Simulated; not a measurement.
```yaml
crystal:
  periodic: [false, false, false]
  atoms:
    - {symbol: Mo, position_ang: [-0.032906, 0.089411, -2.229589]}
    - {symbol: C, position_ang: [-0.009007, 0.007495, -0.498699]}
    - {symbol: C, position_ang: [0.015400, -0.013304, 0.992013]}
    - {symbol: C, position_ang: [0.840599, -1.229942, 1.468737]}
    - {symbol: C, position_ang: [0.669054, 1.296960, 1.488542]}
    - {symbol: C, position_ang: [-1.434859, -0.116725, 1.515821]}
    - {symbol: H, position_ang: [0.388540, -2.180443, 1.119045]}
    - {symbol: H, position_ang: [0.880883, -1.257011, 2.578351]}
    - {symbol: H, position_ang: [1.878466, -1.178613, 1.083629]}
    - {symbol: H, position_ang: [0.703424, 1.310856, 2.598620]}
    - {symbol: H, position_ang: [0.092616, 2.179004, 1.145708]}
    - {symbol: H, position_ang: [1.703754, 1.393841, 1.104406]}
    - {symbol: H, position_ang: [-1.919563, -1.049887, 1.164161]}
    - {symbol: H, position_ang: [-2.043809, 0.738676, 1.161875]}
    - {symbol: H, position_ang: [-1.443263, -0.117887, 2.626598]}
    - {symbol: O, position_ang: [1.662628, 0.923022, -2.583005]}
    - {symbol: H, position_ang: [1.840798, 0.981756, -3.546044]}
    - {symbol: O, position_ang: [-1.608325, 1.149931, -2.526271]}
    - {symbol: H, position_ang: [-1.812204, 1.230451, -3.482629]}
    - {symbol: O, position_ang: [-0.165574, -1.691298, -2.885155]}
    - {symbol: H, position_ang: [-0.206654, -2.466282, -2.296123]}
basis:
  gaussian: {orbitals: def2-TZVPD}
total_charge: -1
magnetization: {spin_polarized: true, initial_magnetization: 1}
hamiltonian: {xc: pbe0, dispersion: d4}
scf: {omitted_lower_state_checks: [starts]}
output: {orbitals: {seedname: orbitals}}
```

```sh
$ dft run in.yaml --threads 4 --pin off --events-out ev --progress --plain --max-ram 4787MiB
```

Does this run fit into the memory that it is given?

No. It has 453 basis functions, and the program plans for 6 GiB where 5 GiB are given.

Run time: the PBE0-D4/def2-TZVPD single point behind this (21 atoms in its input) lasted 18 s of wall time on 4 threads of Arm Neoverse N1. The host was shared, and the program was a development build.
